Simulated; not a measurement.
Reactions of C$_{2}$H$_{10}$AlNSi (`C[SiH](C)[AlH][NH2]`).

Computed with an electronic-structure code on PBE0-D4/def2-TZVP structures; ΔE is electronic, products minus reactants. CBS: MP2 limit from def2 TZ/QZ plus the TZ coupled-cluster correction, frozen cores. This one scheme is used for every species. Elements past krypton have def2 core potentials. For Te outer-core shells are correlated without core-valence functions, which leaves a few kJ/mol of doubt a bond. Each species was taken in one conformer, which may not be the lowest.

```tsv
reaction	CCSD/CBS(def2) (kJ/mol)
`C[SiH](C)[AlH][NH2]` → `C[CH]([SiH3])[AlH][NH2]`	45
`C[SiH](C)[AlH][NH2]` + `CO[SiH2]SC` → `CS[SiH2][AlH][NH2]` + `CO[SiH](C)C`	-8
`C[SiH](C)[AlH][NH2]` + `CO[SiH2][SiH2]Cl` → `[NH2][AlH][SiH2][SiH2]Cl` + `CO[SiH](C)C`	-48
`C[SiH](C)[AlH][NH2]` + `BN([SiH3])[SiH2]C` → `BN([SiH2]C)[SiH](C)C` + `[NH2][AlH][SiH3]`	-26
`C[SiH](C)[AlH][NH2]` + `BCB` → `C[SiH](C)[AlH2]` + `BCBN`	-36
`C[SiH](C)[AlH][NH2]` + `BC([SiH3])Cl` → `B[SiH](C)C` + `[NH2][AlH][CH]([SiH3])Cl`	28
`C[SiH](C)[AlH][NH2]` + `OC[SiH2][TeH]` → `[NH2][AlH][SiH2][TeH]` + `C[SiH](C)CO`	-23
`C[SiH](C)[AlH][NH2]` + `[AlH2][O]P` → `C[SiH](C)OP` + `[NH2][AlH][AlH2]`	34
`C[SiH](C)[AlH][NH2]` → `[CH3][AlH][NH]C[SiH3]`	90
`C[SiH](C)[AlH][NH2]` + `BS` → `B[S][AlH][NH2]` + `C[SiH2]C`	-110
```

Question: Give the CCSD(T)/CBS values in the same order. (An estimate is asked.)

Answer: the program gave: 45, -8, -49, -27, -37, 30, -23, 35, 91, -109 kJ/mol.

Largest T1 diagnostic: 0.015, for `BS`.

Wall times of runs on species here (5 to 21 atoms): PBE0-D4/def2-TZVP relaxation (26 runs), 4.1 to 85 s each on 2 to 4 threads, plus one NVIDIA H100 GPU for 3 of the runs; PBE0-D4/def2-TZVP vibrational analysis (16 runs), 8 s to 4.4 min each on 2 to 4 threads, plus one NVIDIA H100 GPU for 2 of the runs. They ran on various AMD EPYC, Arm Neoverse and Intel Xeon processors (where recorded). Some hosts and some GPUs were shared with other jobs. The program was a development build.
